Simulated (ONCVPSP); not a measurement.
**Pseudopotential generation for Pu: ONCV, LDA (Perdew-Wang 92), scalar-relativistic.**

Pu (Z = 94), optimised norm-conserving Vanderbilt (ONCV), made with ONCVPSP 4.0.1 (LDA (Perdew-Wang 92), scalar-relativistic). Core [Xe] 4f14 5d10, reference 5f6 6s2 6p6 7s1.5 7p0.5. Waves: 6s+7s: rc 1.80 bohr, ncon 3, nbas 7, qcut 8.3 1/bohr, 3 projectors, debl 3.2 Ha; 6p+7p: rc 3.05 bohr, ncon 4, nbas 8, qcut 5.7 1/bohr, 2 projectors; d scattering state at 0.16 Ha: rc 3.25 bohr, ncon 4, nbas 7, qcut 3.2 1/bohr, 2 projectors, debl 1.7 Ha; 5f: rc 1.25 bohr, ncon 4, nbas 7, qcut 9.4 1/bohr, 2 projectors, debl 0.5 Ha. Local part: polynomial inside 1.15 bohr (lpopt 5, dvloc0 0 Ha). Core correction: none.

All-electron outer shells of the reference configuration (LDA (PZ), scalar-relativistic, ld1.x):

| shell | level (eV) | outermost node (bohr) | outermost maximum (bohr) |
| --- | --- | --- | --- |
| 5d | -106.78 | 0.41 | 0.76 |
| 6s | -50.06 | 0.75 | 1.29 |
| 6p | -23.34 | 0.85 | 1.56 |
| 7s | -4.56 | 1.69 | 3.38 |
| 5f | -2.91 | 0.42 | 0.99 |
| 7p | -1.43 | 2.18 | 5.05 |

Does the generator finish with these settings?

No. ONCVPSP 4.0.1 stopped with "ERROR pspot: first pseudo wave function has node, program will stop": the optimised pseudo-wave of the first projector has a node, so the radial equation cannot be inverted for a potential. It happened in the s channel.

Timing: the ONCVPSP run behind this lasted 0.48 s of wall time on one thread (processor not recorded).
